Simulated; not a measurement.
Lr3+, configuration [Hg] 5f14 6p5 6d1 (not the ground configuration). Calculated with a radial shooting solver on a logarithmic mesh with Libxc functionals: scalar-relativistic Kohn-Sham, Wu-Cohen GGA, spin-unpolarised, spherical densities, point nucleus.

Normalised radial functions P(r) = r R(r), r in bohr:

r               6d
0.0005691   0.0000
0.0008979   0.0000
0.001417    0.0000
0.002235    0.0001
0.003555    0.0004
0.005608    0.0013
0.008849    0.0040
0.01396     0.0120
0.02203     0.0330
0.03475     0.0780
0.05483     0.1417
0.0872      0.1496
0.1376     -0.0191
0.2171     -0.2201
0.3425     -0.0072
0.5404      0.3365
0.8526     -0.0003
1.345      -0.6112
2.139      -0.7242
3.375      -0.3661
5.325      -0.0687

6d: eigenvalue -25.148 eV, 3 radial nodes at r = 0.133, 0.345, 0.852 bohr, <r> = 2.19 bohr, 90 % of the charge inside 3.26 bohr.

The calculation behind this needed 0.23 s (wall time) on one thread (processor not recorded).
